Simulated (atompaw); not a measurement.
Logarithmic derivatives: Al (Z = 13), PAW (atompaw)

atompaw 4.2.0.5 input, output lines left out:

```
Al 13
GGA-PBE loggrid 1500 logderivrange -3 5 201
3 3 0 0 0 0
3 1 1
0 0 0
c
c
v
c
v
2
2.10 1.95 1.85 1.10
y
0.3
n
y
0.8
n
y
0.5
y
3.25
n
custom rrkj gramschmidtortho sinc
3 -0.5 vpsmatchnc
2.10
1.65
2.10
2.10
2.10
2.10
```

The phase is arctan(r·u′/u) with u = r·R(r), unwrapped; energies in Ry, scanned from -3 to 5 Ry. A pole is an energy at which the radial function vanishes at the test radius. The pseudo phase is shifted by a multiple of π to meet the all-electron one at the reference energy, and phase errors are pseudo minus all-electron; the curves can meet again beyond the range given. Levels narrower than the energy grid can be missing from the lists of poles.

```csv
channel,radius (bohr),reference energy (Ry),"poles, all-electron","poles, pseudo",unbroken range about the reference energy with phases within 0.05 rad,phase error 1 Ry above the reference energy (rad)
s,2.11,-0.57,2.37,"2.33, 3.35",below 3.0,+0.000
p,2.11,-0.20,3.22,3.16,below 4.8,-0.000
d,2.11,0.50,3.62,3.62,the whole range,-0.001
```

Phases in the s channel:

```tsv
E (Ry)	all-electron	pseudo
-3.00	1.215	1.214
-2.76	1.190	1.189
-2.52	1.160	1.159
-2.28	1.123	1.123
-2.04	1.076	1.076
-1.80	1.015	1.015
-1.56	0.932	0.932
-1.32	0.816	0.815
-1.08	0.644	0.644
-0.84	0.386	0.386
-0.60	0.023	0.023
-0.36	-0.390	-0.390
-0.12	-0.737	-0.737
0.12	-0.980	-0.980
0.36	-1.141	-1.141
0.60	-1.253	-1.253
0.84	-1.333	-1.333
1.08	-1.393	-1.393
1.32	-1.440	-1.441
1.56	-1.479	-1.479
1.80	-1.511	-1.512
2.04	-1.538	-1.540
2.28	-1.562	-1.566
2.52	-1.584	-1.590
2.76	-1.604	-1.617
3.00	-1.623	-1.656
3.24	-1.642	-4.367
3.48	-1.660	-4.758
3.72	-1.678	-4.792
3.96	-1.696	-4.815
4.20	-1.715	-4.836
4.44	-1.736	-4.857
4.68	-1.758	-4.880
4.92	-1.783	-4.904
```

Cost: the atompaw run behind this took 0.54 s of wall time on one thread (processor not recorded).
